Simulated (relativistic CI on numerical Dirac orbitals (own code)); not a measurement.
# Inner-shell lines of Ti¹³⁺

Method of calculation: Dirac-Coulomb-Breit CI, orbitals from a KLI potential per configuration, a model potential for QED, valence Slater integrals scaled by 0.9 (own radial code, finite nucleus).

Configurations in the expansion: 1s²2s²2p⁵, 1s2s²2p⁶, 1s2s²2p⁵3p, 1s²2s2p⁶, 1s2s2p⁶3p. Levels of other configurations are missing.

The table holds the strongest lines. The upper levels have an inner-shell vacancy. Auger decay, open to those above the ionisation limit, is not computed, and radiative decays to configurations outside the model are missing too. Absolute energies can be off by a few tenths of a per cent, so close lines can change order. LS names give the leading component, which can be well under half, for lower levels too. Brackets number the levels in order of energy.

```csv
E (eV),Upper,Lower,A (s⁻¹),gA (s⁻¹)
4527.3,1s2s²2p⁶ ²S1/2 [4],1s²2s²2p⁵ ²P°1/2 [2],1.06e+14,2.13e+14
4533.2,1s2s²2p⁶ ²S1/2 [4],1s²2s²2p⁵ ²P°3/2 [1],2.10e+14,4.20e+14
5065.2,1s2s2p⁶3p ²P°3/2 [26],1s²2s2p⁶ ²S1/2 [3],2.41e+13,9.65e+13
5065.7,1s2s2p⁶3p ²P°1/2 [27],1s²2s2p⁶ ²S1/2 [3],2.50e+13,5.00e+13
5073.9,1s2s²2p⁵3p ⁴D5/2 [6],1s²2s²2p⁵ ²P°3/2 [1],3.87e+12,2.32e+13
5075.6,1s2s²2p⁵3p ⁴D3/2 [8],1s²2s²2p⁵ ²P°3/2 [1],4.41e+12,1.76e+13
5076.8,1s2s²2p⁵3p ⁴P5/2 [9],1s²2s²2p⁵ ²P°3/2 [1],1.24e+13,7.43e+13
5078.0,1s2s²2p⁵3p ²D3/2 [16],1s²2s²2p⁵ ²P°1/2 [2],1.24e+13,4.96e+13
5078.8,1s2s²2p⁵3p ²P3/2 [11],1s²2s²2p⁵ ²P°3/2 [1],1.62e+13,6.49e+13
5079.1,1s2s²2p⁵3p ²S1/2 [17],1s²2s²2p⁵ ²P°1/2 [2],1.86e+13,3.72e+13
5079.7,1s2s²2p⁵3p ²D5/2 [12],1s²2s²2p⁵ ²P°3/2 [1],1.62e+13,9.74e+13
5079.7,1s2s²2p⁵3p ²P1/2 [13],1s²2s²2p⁵ ²P°3/2 [1],2.41e+13,4.81e+13
5080.1,1s2s²2p⁵3p ²D3/2 [14],1s²2s²2p⁵ ²P°3/2 [1],1.04e+13,4.16e+13
5081.7,1s2s2p⁶3p ²P°1/2 [28],1s²2s2p⁶ ²S1/2 [3],1.16e+13,2.31e+13
5083.2,1s2s2p⁶3p ²P°3/2 [29],1s²2s2p⁶ ²S1/2 [3],1.15e+13,4.62e+13
5084.4,1s2s²2p⁵3p ²D3/2 [18],1s²2s²2p⁵ ²P°1/2 [2],1.16e+13,4.66e+13
5086.9,1s2s²2p⁵3p ²P1/2 [20],1s²2s²2p⁵ ²P°1/2 [2],1.87e+13,3.75e+13
5087.3,1s2s²2p⁵3p ²P3/2 [21],1s²2s²2p⁵ ²P°1/2 [2],9.23e+12,3.69e+13
5091.4,1s2s²2p⁵3p ²D5/2 [19],1s²2s²2p⁵ ²P°3/2 [1],6.07e+12,3.64e+13
5093.1,1s2s²2p⁵3p ²P3/2 [21],1s²2s²2p⁵ ²P°3/2 [1],5.08e+12,2.03e+13
```

Cost: the calculation behind this took 0.09 s on one thread (processor not recorded).
